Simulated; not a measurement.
All-electron atom: Fm X in [Xe] 4f14 5d10 5f(5/2: 6, 7/2: 0) 6s1 6p6 (not the ground configuration).

Calculated with a radial shooting solver on a logarithmic mesh with Libxc functionals: Dirac Kohn-Sham, relativistic LDA (MacDonald-Vosko exchange, VWN5 correlation), spin-unpolarised, spherical densities, finite nucleus; Fermi nuclear charge, rms radius 5.89 fm (estimated from 0.836 A^(1/3) + 0.57 fm).

Energy parts (Ry):
part                        energy
total                  -69497.0338
kinetic                 88966.5402
electron-nucleus      -182176.1038
Hartree                 24599.5099
exchange-correlation     -886.9801

Orbitals (lengths in bohr, moments of r in powers of bohr; <r^-3> diverges for s and p1/2; r(max) is where P^2 peaks):
orbital,occ.,eigenvalue (Ry),<r^-3>,r(max),<1/r>
1s1/2,2,-10371.68,-,0.006971,142.5
2s1/2,2,-2012.102,-,0.04278,36.78
2p1/2,2,-1949.496,-,0.02971,36.81
2p3/2,4,-1527.282,47490,0.03970,25.03
3s1/2,2,-530.1313,-,0.1213,13.25
3p1/2,2,-500.8643,-,0.1115,13.18
3p3/2,4,-401.3216,12230,0.1312,10.04
3d3/2,4,-355.2952,2203,0.1000,9.955
3d5/2,6,-336.0270,1610,0.1051,9.379
4s1/2,2,-149.7448,-,0.2686,5.696
4p1/2,2,-136.0706,-,0.2635,5.593
4p3/2,4,-108.9783,3385,0.3006,4.513
4d3/2,4,-87.35188,583.3,0.2868,4.347
4d5/2,6,-82.50691,413.3,0.2971,4.142
4f5/2,6,-53.87456,107.7,0.2473,3.910
4f7/2,8,-52.52056,99.57,0.2517,3.833
5s1/2,2,-43.12114,-,0.5449,2.604
5p1/2,2,-37.41790,-,0.5552,2.497
5p3/2,4,-30.24304,895.8,0.6280,2.088
5d3/2,4,-21.80143,135.1,0.6615,1.887
5d5/2,6,-20.69876,94.50,0.6837,1.808
6s1/2,1,-14.30361,-,1.095,1.191
6p1/2,2,-12.31488,-,1.159,1.105
5f5/2,6,-11.05017,16.66,0.7777,1.433
5f7/2,0,-10.84724,15.26,0.7905,1.406
6p3/2,4,-10.66035,207.7,1.312,0.9519

The highest occupied level is 6p3/2 at -145.04 eV. The configuration is held as typed, so some empty levels lie below it. The electron density at the nucleus is 1.193e+07 e/bohr^3. Summed over all electrons, <r^2> = 32.20 bohr^2, which gives a Langevin (diamagnetic) susceptibility term of -25.5 x 10^-6 cm^3/mol. The density falls to 0.001 e/bohr^3 at r = 2.72 bohr.

The calculation behind this took 0.24 s of wall time on one thread (processor not recorded).
